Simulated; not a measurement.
The numbers below are computed, except where a source is named.
The neptunium ion Np59+, configuration [Ar] 3d10 4s2 4p4 (the NIST ground configuration).

Level of theory: Dirac Kohn-Sham, exchange-only PBE, spin-unpolarised, spherical densities, finite nucleus; open shells fill j = l - 1/2 first; Fermi nuclear charge, rms radius 5.7436 fm (a radial shooting solver on a logarithmic mesh with Libxc functionals).

Energy parts (hartree):
| part | energy |
|---|---|
| total | -26013.1855 |
| kinetic | 32617.4855 |
| electron-nucleus | -62739.0489 |
| Hartree | 4455.5587 |
| exchange | -347.1808 |

Orbitals (lengths in bohr, moments of r in powers of bohr; <r^-3> diverges for s and p1/2; r(max) is where P^2 peaks):
orbital,occ.,eigenvalue (hartree),<r^-3>,r(max),<r^2>,<r^4>,small-component weight
1s1/2,2,-4491.264,-,0.007973,0.0002542,1.853e-07,1.30e-01
2s1/2,2,-945.0055,-,0.04775,0.003725,0.00002482,3.09e-02
2p1/2,2,-917.3734,-,0.03395,0.002557,0.00001411,3.11e-02
2p3/2,4,-768.5344,36880,0.04299,0.003711,0.00002703,2.62e-02
3s1/2,2,-328.1860,-,0.1338,0.02342,0.0008259,1.10e-02
3p1/2,2,-315.8547,-,0.1236,0.02093,0.0006921,1.09e-02
3p3/2,4,-280.1524,9606,0.1410,0.02649,0.001083,9.54e-03
3d3/2,4,-261.0783,1715,0.1080,0.01968,0.0006666,9.37e-03
3d5/2,6,-253.7634,1314,0.1126,0.02114,0.0007565,9.03e-03
4s1/2,2,-158.7011,-,0.2822,0.09117,0.01155,4.97e-03
4p1/2,2,-153.2171,-,0.2761,0.08840,0.01106,4.89e-03
4p3/2,2,-140.9815,3428,0.3030,0.1046,0.01534,4.45e-03
4d3/2,0,-132.7267,614.3,0.2847,0.09595,0.01340,4.28e-03
4d5/2,0,-130.1891,463.9,0.2918,0.1003,0.01457,4.17e-03
5s1/2,0,-93.35946,-,0.4970,0.2562,0.08779,2.80e-03

The highest occupied level is 4p3/2 at -3836.3 eV. The electron density at the nucleus is 6.765e+06 e/bohr^3. The density falls to 0.001 e/bohr^3 at r = 0.77 bohr.

Cost: the calculation behind this took 0.08 s of wall time on one thread (processor not recorded).
